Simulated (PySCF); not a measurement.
Run record for `C=Cc1ccc(F)c[n+]1[O-]`: B97-D/3-21G, IEF-PCM dichloromethane, full TDDFT, 12 singlets.

Method: TDDFT B97-D/3-21G, vertical, IEF-PCM dichloromethane (non-equilibrium linear response), core orbitals frozen in the response (PySCF 2.14.0, density-fitted response routines). Geometry: GFN2-xTB. The input is one job of a driver script: a line of settings, then coordinates in Å.

Command:
```bash
OMP_NUM_THREADS=1 python probes_run.py task.json out
```

Input:
```
{"job": {"kind": "uv", "xc": "B97-D", "basis": "3-21G", "solvent": "dichloromethane", "nstates": 12, "ntriplets": 5, "tda": false}, "charge": 0, "multiplicity": 1}
C      2.837041     0.178328    -0.012696
C      1.772365    -0.533842    -0.365814
C      0.383271    -0.193406    -0.123142
C     -0.043311     0.954541     0.529139
C     -1.381873     1.229466     0.733591
C     -2.286874     0.296704     0.252745
F     -3.604923     0.489419     0.411421
C     -1.862137    -0.840421    -0.393853
N     -0.548581    -1.095011    -0.586056
O     -0.203548    -2.142579    -1.179767
H      2.771434     1.117172     0.510721
H      3.829910    -0.165670    -0.242383
H      1.894376    -1.472415    -0.890859
H      0.701244     1.647750     0.883559
H     -1.717492     2.118696     1.238731
H     -2.548502    -1.579789    -0.776748
```

Output:
```
coarse grid: 14560 points
cycle   1  E = -496.7087494545  dE =  1.645e+00  |g| = 1.024e+00  |ddm| = 4.723e+00
cycle   2  E = -493.1142688908  dE =  3.594e+00  |g| = 2.993e+00  |ddm| = 4.313e+00
cycle   3  E = -496.5845357718  dE = -3.470e+00  |g| = 1.124e+00  |ddm| = 3.922e+00
cycle   4  E = -496.8560468271  dE = -2.715e-01  |g| = 4.907e-01  |ddm| = 9.271e-01
cycle   5  E = -496.8832270621  dE = -2.718e-02  |g| = 3.726e-01  |ddm| = 4.520e-01
cycle   6  E = -496.9172945731  dE = -3.407e-02  |g| = 1.094e-01  |ddm| = 4.596e-01
cycle   7  E = -496.9189595581  dE = -1.665e-03  |g| = 5.313e-02  |ddm| = 1.615e-01
cycle   8  E = -496.9195161024  dE = -5.565e-04  |g| = 2.323e-02  |ddm| = 7.508e-02
cycle   9  E = -496.9196323979  dE = -1.163e-04  |g| = 1.093e-02  |ddm| = 2.530e-02
cycle  10  E = -496.9196639610  dE = -3.156e-05  |g| = 2.337e-03  |ddm| = 1.352e-02
cycle  11  E = -496.9196652899  dE = -1.329e-06  |g| = 6.332e-04  |ddm| = 3.698e-03
final grid: 144496 points
cycle  12  E = -496.9901866416  dE = -3.182e-05  |g| = 3.491e-03  |ddm| = 3.279e-02
cycle  13  E = -496.9901771610  dE =  9.481e-06  |g| = 7.117e-03  |ddm| = 1.159e-02
cycle  14  E = -496.9901876772  dE = -1.052e-05  |g| = 2.340e-03  |ddm| = 1.071e-02
cycle  15  E = -496.9901890448  dE = -1.368e-06  |g| = 4.295e-04  |ddm| = 2.729e-03
cycle  16  E = -496.9901890995  dE = -5.469e-08  |g| = 1.318e-04  |ddm| = 7.145e-04
cycle  17  E = -496.9901891037  dE = -4.139e-09  |g| = 3.135e-05  |ddm| = 1.683e-04
cycle  18  E = -496.9901891038  dE = -1.788e-10  |g| = 1.108e-05  |ddm| = 3.499e-05
converged SCF energy = -496.9901891038

Static polarisability (au): isotropic 104.707, principal 23.759 123.420 166.943

Singlet excitations
state   eV       nm        f      main configurations
  1   3.5302    351.2   0.06348   H->L 0.49, H->L+1 0.38, H-2->L 0.12
  2   3.6602    338.7   0.00028   H-1->L 0.97
  3   4.0910    303.1   0.00008   H-1->L+1 0.97
  4   4.5163    274.5   0.27519   H->L 0.44, H->L+1 0.23, H-2->L 0.20
  5   5.0069    247.6   0.15814   H-2->L+1 0.44, H-2->L 0.40
  6   5.3516    231.7   0.27652   H-2->L+1 0.34, H->L+1 0.26, H-2->L 0.20
  7   5.7083    217.2   0.11461   H->L+2 0.46, H-3->L 0.33
  8   6.1538    201.5   0.01746   H-3->L+1 0.55, H-2->L+2 0.21, H-3->L 0.18
  9   6.1859    200.4   0.00029   H-1->L+2 1.00
 10   6.5868    188.2   0.11444   H->L+2 0.33, H-3->L+1 0.27, H-3->L 0.21
 11   6.7178    184.6   0.00000   H-5->L 0.95
 12   6.7402    183.9   0.00064   H->L+3 0.96

Triplet excitations (Tamm-Dancoff, eV): 2.5443 3.0997 3.4385 3.6893 3.8765
```

The SCF starts on a coarse grid where the log names one; the energy can jump when the final grid takes over, and dE then counts from the start density on the new grid. H and L stand for HOMO and LUMO; the number after each pair is its weight.

Give the mean polarisability as a volume in Å³, and the ratio of the largest to the smallest principal value.

104.707 au × 0.148185 = 15.52 Å³; 166.943/23.759 = 7.03.

How does the lowest singlet excitation compare with the HOMO–LUMO gap?

HOMO -5.00 eV and LUMO -1.95 eV give a gap of 3.05 eV; S1 at 3.53 eV lies 0.48 eV above it.

In short: SCF converged in 18 cycles with 102 basis and 864 fitting functions; HOMO -5.00 eV, LUMO -1.95 eV; lowest singlet 3.53 eV; lowest triplet 2.54 eV (Tamm–Dancoff); mean polarisability 104.7 au.

One conformer (not necessarily the lowest) at the GFN2-xTB geometry, without vibrations or thermal averaging.

Rough CPU time on one thread of a shared machine: about 40 s.

The values belong to the conformer `[CH2:1]=[CH:2][c:3]1[cH:4][cH:5][c:6]([F:7])[cH:8][n+:9]1[O-:10]`: C1–C2–C3–C4 0°.

The pairwise dispersion term of B97-D wasn't added to the energies; at a given geometry it leaves orbitals and properties as they are.

Run time: the TDDFT B97-D/3-21G run behind this (16 atoms in its input) took 48 s of wall time on one thread (processor not recorded).
